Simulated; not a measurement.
Kinetic energies: the exact non-interacting value of the Kohn-Sham orbitals and orbital-free approximations, as 100 (|E| - |E exact|)/|E exact|, negative where the magnitude is too small. Species: Al+ [Ne] 3s2; Mc [Rn] 5f14 6d10 7s2 7p3; K [Ar] 4s1. Method: non-relativistic Kohn-Sham, r2SCAN, spin-polarised, spherical densities, point nucleus; meta-GGA in the generalised Kohn-Sham scheme; computed with a radial shooting solver on a logarithmic mesh with Libxc functionals. Every spin shell is full or empty, so the densities are truly spherical. Functionals are evaluated on that one density, not self-consistently.

functional           Al+       Mc        K
exact (hartree)  241.741  43583.2  599.263
Thomas-Fermi       -7.68    -4.10    -6.96
von Weizsacker    -35.17   -68.67   -42.45
TF + vW           +57.14   +27.23   +50.59
TF + vW/9          -0.48    -0.62    -0.57
TF + vW/5          +5.28    +2.17    +4.55
APBEK              +0.31    +0.05    +0.28
revAPBEK           +0.71    +0.16    +0.60
Perdew 92          -0.46    -0.61    -0.55
Thakkar            +0.03    -0.87    -0.12
Pearson            -1.81    -0.73    -1.38
LKT               +33.27   +13.90   +28.57
PG1               +27.14   +10.80   +23.00
DePristo-Kress     +0.01    -0.20    +0.08
Ernzerhof          +0.25    -0.45    -0.02

Timing: 3 timed runs behind this took 0.09 to 0.24 s of wall time each, on one thread (processor not recorded).
